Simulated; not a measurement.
Trial structure: SbCl2 (intended: SMILES [Cl][Sb][Cl]), every atom displaced at random, sigma 0.20 A.

```xyz
3

Sb     0.7708    -0.2566     1.0097
Cl     0.9472     0.3873    -1.7152
Cl    -1.7179    -0.1307     0.7055
```
Charge 0, spin multiplicity 2.

Level of theory: B3LYP (VWN5)/def2-TZVP with def2 ECPs, unrestricted.

After 6 energy evaluations the energy has fallen by 21.6 kcal/mol and the intended bonds are there. The end point (C2v): minimum.

Final geometry:
```xyz
3

Sb     0.6745    -0.1902     0.7393
Cl     1.0158     0.3441    -1.5398
Cl    -1.6902    -0.1539     0.8005
```

At the end point <S²> = 0.75. Spin–orbit coupling is left out, which matters for heavy atoms. Bonds are judged by distance (1.2 times the sum of covalent radii, 1.32 for bridging hydrogen, 1.5 where pieces are held stiffly; atoms across a flat four-ring of two O, N, S or halogen bridges, and doubly bridged s-block atoms, are not joined).
